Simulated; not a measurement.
Consider the isomerisation: `C/C=C/C(=O)OCC` → `CCC(=O)CC(C)=O`.

Program: an electronic-structure code. Geometries: PBE0-D4/def2-TZVP. ΔE: electronic, gas phase. CCSD(T)/CBS adds triple-zeta CCSD(T) − MP2 to the extrapolated MP2 energy (def2 sets, frozen cores). Functionals use def2-TZVPP. B3LYP here is the variant with VWN-RPA as its local correlation; programs differ in this. Each species was taken in one conformer, which may not be the lowest.

`C/C=C/C(=O)OCC`:

Z-matrix (Å, degrees):
```
C
C 1 1.484
H 1 1.095 2 110.6
H 1 1.091 2 111.9 3 121.2
H 1 1.095 2 110.6 3 -117.5
C 2 1.331 1 124.7 3 -121.2
H 2 1.087 1 117.1 3 58.9
C 6 1.471 2 124.6 1 -179.9
H 6 1.085 2 121.6 1 -0.1
O 8 1.206 6 123.1 2 179.2
O 8 1.342 6 113.3 2 -1.0
C 11 1.431 8 116.3 6 179.1
C 12 1.509 11 111.5 8 -84.3
H 12 1.091 11 104.6 8 155.3
H 12 1.091 11 108.9 8 38.6
H 13 1.091 12 110.7 11 64.6
H 13 1.093 12 109.8 11 -176.0
H 13 1.092 12 110.8 11 -56.4
```

`CCC(=O)CC(C)=O`:

Z-matrix (Å, degrees):
```
C
C 1 1.513
H 1 1.091 2 110.7
H 1 1.091 2 110.9 3 -120.3
H 1 1.091 2 111.0 3 120.6
C 2 1.503 1 114.0 3 -179.0
H 2 1.097 1 112.3 3 59.1
H 2 1.098 1 111.5 3 -58.0
C 6 1.523 2 115.7 1 -172.1
O 6 1.205 2 123.5 1 5.3
C 9 1.523 6 107.0 2 92.3
H 9 1.090 6 111.1 2 -25.7
H 9 1.090 6 108.2 2 -148.1
C 11 1.498 9 115.9 6 87.8
O 11 1.205 9 120.7 6 -89.9
H 14 1.088 11 110.5 9 -170.5
H 14 1.094 11 109.2 9 68.9
H 14 1.094 11 109.8 9 -47.9
```

| level | ΔE (kJ/mol) |
| --- | --- |
| B3LYP | -7.2 |
| CCSD(T)/def2-TZVPP | -15.6 |

(1) What does CCSD(T)/CBS give? (Estimate.)

Largest T1 diagnostic among the species: 0.014.

## Answers

(1) Computed: -14.9 kJ/mol. The listed levels differ from it by 7.7, -0.7 kJ/mol.

In def2-TZVPP, CCSD(T) changes the Hartree–Fock value by −6.4 kJ/mol (the triples alone add +0.6 kJ/mol) and MP2 changes it by −9.3 kJ/mol. The D4 term adds −4.4 kJ/mol with B3LYP and −2.5 kJ/mol with PBE0; it sums over pairs of atoms, weighted by their polarisabilities, and B3LYP, whose exchange is more repulsive, gets the larger term.

CCSD(T)/CBS has its own doubt, a few kJ/mol and more with outer-core shells, so smaller differences from it don't rank the levels.

Wall times of runs on species here (18 atoms): PBE0-D4/def2-TZVPP single point (2 runs), 5.5 to 7.5 s each; CCSD(T)/def2-TZVPP single point (2 runs), 18 to 28 s each; PBE0-D4/def2-TZVP relaxation (2 runs), 29 to 34 s each. They ran on one NVIDIA H100 GPU, with 2 threads of AMD EPYC 7R13. The hosts and some GPUs were shared, and the program was a development build.
